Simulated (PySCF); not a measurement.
Highest occupied level (eV) of eight compounds of closed-shell metals: PBE beside M06-2X, computed with PySCF for isolated molecules in the bases named; differences from unrounded values. The eight are the first of their class met in an unordered collection, after screening for sound electronic states; none was chosen by its value. Each molecule has one DFT geometry for both levels.

```
molecule                                                                                                                                   basis  M06-2X    PBE  difference
------------------------------------------------------------------------------------------------------------------------------------  ----------  ------  -----  ----------
C2H5ClZn, SMILES [CH2]([Zn][Cl])C                                                                                                      def2-TZVP   -8.92  -6.81        2.11
Al(H)2(F)(OMe2) (C2H8AlFO), SMILES COC.[F][AlH2] (of its parts, which are bonded in the computed structure), neutral, multiplicity 1   def2-TZVP   -8.73  -6.23        2.51
FGeH3Zn, SMILES [F][Zn][GeH3]                                                                                                         def2-TZVPD   -9.34  -7.44        1.89
C₂H₆FGaO, SMILES [Ga]([CH2]C)([F])[OH]                                                                                                 def2-TZVP   -9.63  -6.98        2.65
Mg(F)(iPr) (C3H7FMg), SMILES C[CH]([Mg][F])C                                                                                           def2-TZVP   -7.76  -5.50        2.26
GaH₆P₃, SMILES [PH2][Ga]([PH2])[PH2]                                                                                                   def2-TZVP   -7.96  -6.05        1.91
AlFH₄O₃Si, SMILES [OH][Al]([OH])[O][SiH2]F                                                                                             def2-TZVP  -10.37  -7.43        2.94
Al(OH)(OMe)(NH2) (CH₆AlNO₂), SMILES C[O][Al]([NH2])[OH]                                                                                def2-TZVP   -8.76  -5.80        2.96
```

PBE lies below M06-2X in 0 and above it in 8 of the eight; the mean signed difference is 2.40 and the largest 2.96 eV.
